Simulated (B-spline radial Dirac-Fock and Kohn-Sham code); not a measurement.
Subshell cross sections of Np⁶⁺, photon energy 105 eV

System: neptunium as Np⁶⁺ in the configuration [Rn] 5f1.

Method: Dirac-Hartree-Slater photoionisation with all multipoles and Dirac-Fock thresholds. Computed with a radial atomic solver. The asymmetry parameter β is from the dipole term alone. Kinetic energies are from the vacuum level. Open shells are spread statistically over j, without multiplet splitting.

```tsv
subshell	electrons	binding (eV)	kinetic (eV)	σ (kb)	β
5f5/2	0.43	80.94	24.06	374	0.44
5f7/2	0.57	79.80	25.20	?	?
6p1/2	2	103.0	2.02	355	1.76
6p3/2	4	90.18	14.82	378	0.12
```

**Question.** What are σ and β for 5f7/2?

**Answer.** σ = 457 kb, the largest of all subshells and 29 % of the total, and β = 0.48.

At such low photon energies correlation between channels can change these cross sections by tens of per cent.
